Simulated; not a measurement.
Species: BSiH$_{3}$F, charge 0, doublet. BSiH3F (SMILES F[B][SiH3], doublet).
B3LYP-D3(BJ)/def2-TZVP minimum from the program:
```
Si
H 1 1.4822
H 1 1.4822 2 108.82
H 1 1.4877 2 109.21 3 -119.14
B 1 2.0324 2 106.27 3 114.06
F 5 1.3043 1 129.21 2 122.10
```
Charge 0, spin multiplicity 2.

Total energies in cc-pV(D+d)Z, 17 correlated electrons, 7 frozen orbitals. Open shells are spin-unrestricted; no spin-orbit coupling. Cores are frozen in correlated methods. No relativity.

```
method    program  energy (Eh)  minus CCSDT(Q) (mEh)
--------  -------  -----------  --------------------
HF        unnamed   -414.78381                395.56
MP2       unnamed   -415.13218                 47.18
CCSD      unnamed   -415.16884                 10.52
CCSD(T)   unnamed   -415.17756                  1.81
CCSDT(Q)  unnamed   -415.17937                  0.00
```

Rough core times of the program's runs on a shared machine: CCSD(T) under 20 s, CCSDT(Q) 7 min.
